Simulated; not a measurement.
Reactions of `[CH3][AlH][SiH2]S[SiH3]`.

Gas-phase electronic energies from the program, PBE0-D4/def2-TZVP geometries. CCSD(T)/CBS adds triple-zeta CCSD(T) − MP2 to the extrapolated MP2 energy (def2 sets, frozen cores). This one scheme is used for every species. DFT in def2-TZVPP. For Ge, Se outer-core shells are correlated without core-valence functions, which leaves a few kJ/mol of doubt a bond. Scalar relativity is left out up to krypton. One conformer a species, not always the lowest. Close contacts that the SMILES don't draw, and that count in the energies: H···Al 1.98 Å in `[CH3][AlH][SiH2]S[SiH3]`.

```csv
reaction,CCSD(T)/CBS(def2) (kcal/mol)
`[CH3][AlH][SiH2]S[SiH3]` + `C=N[SiH2]N` → `C=N[SiH2]N[SiH3]` + `[CH3][AlH][SiH2]S`,6.2
`[CH3][AlH][SiH2]S[SiH3]` + H₂S → `[CH3][AlH][SiH2]S` + `[SiH3]S`,6.5
`[CH3][AlH][SiH2]S[SiH3]` + H₂Se → `[CH3][AlH][SiH2][SeH]` + `[SiH3]S`,4.2
`[CH3][AlH][SiH2]S[SiH3]` + `BO` → `BO[SiH2]S[SiH3]` + `[CH3][AlH2]`,-15.8
`[CH3][AlH][SiH2]S[SiH3]` + `N[SiH](O)F` → `O[SiH](F)N[SiH3]` + `[CH3][AlH][SiH2]S`,?
`[CH3][AlH][SiH2]S[SiH3]` + H₂S → `[SiH3]S[SiH2]S` + `[CH3][AlH2]`,-8.4
`[CH3][AlH][SiH2]S[SiH3]` + H–F → `F[SiH2]S[SiH3]` + `[CH3][AlH2]`,?
`[CH3][AlH][SiH2]S[SiH3]` → `[CH3][AlH][SiH2]S` + `[SiH2]`,75.8
`[CH3][AlH][SiH2]S[SiH3]` + `[SiH3][NH][GeH3]` → `[SiH3][N]([SiH3])[GeH3]` + `[CH3][AlH][SiH2]S`,?
`[CH3][AlH][SiH2]S[SiH3]` + H–F → `[CH3][AlH][SiH2]F` + `[SiH3]S`,-7.3
```

Problem. Fill in the missing values. (Estimate.)

Solution. Computed: `[CH3][AlH][SiH2]S[SiH3]` + `N[SiH](O)F` → `O[SiH](F)N[SiH3]` + `[CH3][AlH][SiH2]S`: +6.9 kcal/mol; `[CH3][AlH][SiH2]S[SiH3]` + H–F → `F[SiH2]S[SiH3]` + `[CH3][AlH2]`: -26.1 kcal/mol; `[CH3][AlH][SiH2]S[SiH3]` + `[SiH3][NH][GeH3]` → `[SiH3][N]([SiH3])[GeH3]` + `[CH3][AlH][SiH2]S`: +4.8 kcal/mol.

Largest T1 diagnostic: 0.014, for `[SiH2]`.

Wall-clock times of runs on species here (2 to 14 atoms): PBE0-D4/def2-TZVPP single point (20 runs), 0.15 to 7.5 s each on 2 to 4 threads; PBE0-D4/def2-TZVP relaxation (20 runs), 0.6 s to 3.3 min each on 2 to 4 threads; CCSD(T)/def2-TZVPP single point (20 runs), 0.25 s to 14 min each on 2 to 4 threads, plus one NVIDIA H100 GPU for 2 of the runs; PBE0-D4/def2-TZVP vibrational analysis (16 runs), 0.9 s to 8.5 min each on 2 to 4 threads. They ran on various AMD EPYC, Arm Neoverse and Intel Xeon processors (where recorded). Some hosts and some GPUs were shared with other jobs. The program was a development build.
